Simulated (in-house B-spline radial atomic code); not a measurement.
Spin-orbit splittings of orbital energies (j = l + 1/2 less j = l - 1/2) and ratios of mean radii (lower j over upper j) along the 19-electron series, configuration [Ar] 3d1. Computed with an all-electron radial atomic-structure program (B-spline basis): Dirac-Hartree-Fock, average of the configuration, finite nuclei.

For ions that NIST doesn't list, the configuration is carried over from the isoelectronic series.

```csv
ion,Z,splitting of 3p (eV),radius ratio of 3p,splitting of 2p (eV),radius ratio of 2p,splitting of 3d (eV),radius ratio of 3d
Bh88+,107,2281.98,0.84398,8514.44,0.73835,432.2,0.95096
Hs89+,108,2404.05,0.83984,8961.4,0.73181,450.88,0.94994
Mt90+,109,2532.31,0.83561,9431.06,0.72514,470.18,0.94892
Ds91+,110,2667.29,0.83125,9925.38,0.71831,490.1,0.94789
Rg92+,111,?,?,?,?,?,?
Cn93+,112,2959.09,0.82218,10994.1,0.70415,531.91,0.94578
Fl95+,114,3282.75,0.8126,12180.4,0.68929,576.42,0.94363
Mc96+,115,3457.89,0.8076,12822.8,0.68158,599.73,0.94254
Lv97+,116,?,?,?,?,?,?
Ts98+,117,?,?,?,?,?,?
Og99+,118,4043.02,0.79173,14972.5,0.65727,674.04,0.93918
```

Fill in the row of Rg92+.

splitting of 3p (eV): 2809.47; radius ratio of 3p: 0.82677; splitting of 2p (eV): 10446; radius ratio of 2p: 0.71131; splitting of 3d (eV): 510.68; radius ratio of 3d: 0.94684.

Fill in the row of Lv97+.

splitting of 3p (eV): 3642.48; radius ratio of 3p: 0.80246; splitting of 2p (eV): 13500.3; radius ratio of 2p: 0.67368; splitting of 3d (eV): 623.76; radius ratio of 3d: 0.94143.

Fill in the row of Ts98+.

splitting of 3p (eV): 3837.32; radius ratio of 3p: 0.79717; splitting of 2p (eV): 14216.1; radius ratio of 2p: 0.66558; splitting of 3d (eV): 648.52; radius ratio of 3d: 0.94031.

With what power of Z does the column «splitting of 3d (eV)» change over this range?

A fit of the logarithm of its size against log Z from Z = 107 to 118 has slope 4.54. An unscreened hydrogenic electron would give 4 at low Z; screening makes the apparent power larger near the neutral end, and relativity raises it again at high Z.

Cost: 11 timed runs behind this needed 0.34 to 0.88 s of wall time each (median 0.47 s), on one thread (processor not recorded).
